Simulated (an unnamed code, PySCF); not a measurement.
Isomers of C3H5N. Isolated molecules, 0 K electronic values unless said otherwise. One relaxed conformer stands for each flexible species; it need not be the lowest. Strings in code marks are SMILES.

Quantity: electronic energy of isomers of C3H5N relative to `CCC#N`, in eV. The restricted reference of `[H]/N=C\C=C` and `C=CN=C` is unstable towards unrestricted orbitals.

Level 1: frozen-core MP2/cc-pVTZ // PBE0-D4/def2-TZVP (unnamed code)
Level 2: B3LYP/6-311+G** // PBE0-D4/def2-TZVP (PySCF)
Level 3: HF/6-31G* // PBE0-D4/def2-TZVP (PySCF)
Level 4: HF/cc-pVTZ // PBE0-D4/def2-TZVP (unnamed code)

| species | level 1 | level 2 | level 3 | level 4 |
|---|---|---|---|---|
| `[H]/N=C\C=C` (C–C–C–N torsion 180°) | 1.10 | 0.83 | 1.18 | 1.02 |
| `C#CNC` | 2.19 | 1.99 | 2.41 | 2.20 |
| `C#CCN` | 1.87 | 1.77 | 2.20 | 1.93 |
| `CC#CN` | 1.72 | 1.53 | 2.00 | 1.76 |
| `C=C=CN` | 1.89 | 1.47 | 2.13 | 1.87 |
| `C1=CNC1` | 1.93 | 1.85 | 2.29 | 2.17 |
| `NC1=CC1` | 2.40 | 2.25 | 2.84 | 2.63 |
| `CC=C=N` | 1.32 | 1.00 | 1.49 | 1.32 |
| `C=C=NC` | 1.55 | 1.19 | 1.62 | 1.51 |
| `N=C1CC1` | 1.87 | 1.69 | 2.07 | 1.99 |
| `NC1C=C1` | 2.64 | 2.54 | 3.09 | 2.87 |
| `C=CN=C` (C–C–N–C torsion 180°) | 1.39 | 1.09 | 1.40 | 1.30 |
